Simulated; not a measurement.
Reaction (substitution at a C–Ge bond): `O[C](F)(F)[GeH3]` + CH₃NH₂ → `CNC(O)(F)F` + GeH₄

Computed with an electronic-structure code on PBE0-D4/def2-TZVP structures; ΔE is electronic, products minus reactants. CCSD(T)/CBS is the MP2 limit (def2-TZVPP, def2-QZVPP) plus CCSD(T) − MP2 in def2-TZVPP, frozen cores. DFT in def2-TZVPP. For Ge outer-core shells are correlated without core-valence functions, which leaves a few kJ/mol of doubt a bond. Scalar relativity is left out up to krypton. Each species was taken in one conformer, which may not be the lowest.

`O[C](F)(F)[GeH3]`:

Cartesian coordinates in Å:
```
O 1.700 -0.381 0.368
C 0.545 -0.597 -0.325
F 0.290 -1.914 -0.206
F 0.762 -0.361 -1.657
Ge -1.043 0.476 0.278
H 1.958 0.541 0.266
H -1.393 0.045 1.705
H -2.209 0.239 -0.685
H -0.610 1.951 0.256
```

CH₃NH₂:

Cartesian coordinates in Å:
```
C -0.069 0.124 -0.550
N -0.118 -0.421 0.796
H 0.636 0.956 -0.695
H -1.063 0.477 -0.835
H 0.201 -0.667 -1.252
H -0.378 0.295 1.462
H 0.792 -0.764 1.075
```

`CNC(O)(F)F`:

Cartesian coordinates in Å:
```
C -0.657 1.085 0.720
N 0.447 0.236 0.302
C 0.138 -0.790 -0.610
O 1.233 -1.517 -0.949
F -0.771 -1.686 -0.145
F -0.443 -0.234 -1.705
H -1.056 1.611 -0.146
H -1.472 0.533 1.201
H -0.275 1.828 1.419
H 0.929 -0.175 1.091
H 1.927 -0.891 -1.179
```

GeH₄:

Z-matrix (Å, degrees):
```
Ge
H 1 1.534
H 1 1.534 2 109.5
H 1 1.534 2 109.5 3 -120.0
H 1 1.534 2 109.5 3 120.0
```

```tsv
level	ΔE (kcal/mol)
PBE-D4	-8.3
r2SCAN-D4	-10.7
ωB97M-V	-10.8
B2PLYP	-9.7
HF/def2-TZVPP	-14.0
MP2/def2-TZVPP	-10.5
HF/def2-QZVPP	-13.9
SCS-MP2/def2-QZVPP	-9.6
```

**Question.** What does CCSD(T)/CBS give? (Best estimate.)

**Answer.** The calculation gave: -9.5 kcal/mol. The listed levels differ from it by 1.2, -1.2, -1.3, -0.2, -4.5, -1.0, -4.4, -0.1 kcal/mol.

Largest T1 diagnostic among the species: 0.012.

In def2-TZVPP, CCSD(T) changes the Hartree–Fock value by +3.2 kcal/mol (the triples alone add +0.3 kcal/mol) and MP2 changes it by +3.6 kcal/mol. From PBE to PBE0 (25 % exact exchange), in def2-TZVPP and without D4, ΔE moves by −2.4 kcal/mol.

CCSD(T)/CBS has its own doubt, a few kJ/mol and more with outer-core shells, so smaller differences from it don't rank the levels.

Wall times of runs on species here (5 to 11 atoms): PBE-D4/def2-TZVPP single point (4 runs), 0.8 to 2.8 s each; r2SCAN-D4/def2-TZVPP single point (4 runs), 1.4 to 5.5 s each; wB97M-V/def2-TZVPP single point (4 runs), 2.8 to 13 s each; PBE0-D4/def2-TZVP relaxation (4 runs), 2.5 to 37 s each; PBE0-D4/def2-TZVP vibrational analysis (3 runs), 17 s to 2.6 min each; CCSD(T)/def2-TZVPP single point (4 runs), 2.8 s to 5.2 min each. They ran on 2 to 4 threads of Arm Neoverse V1 (where recorded). Some hosts were shared, so the times are rough. The program was a development build.
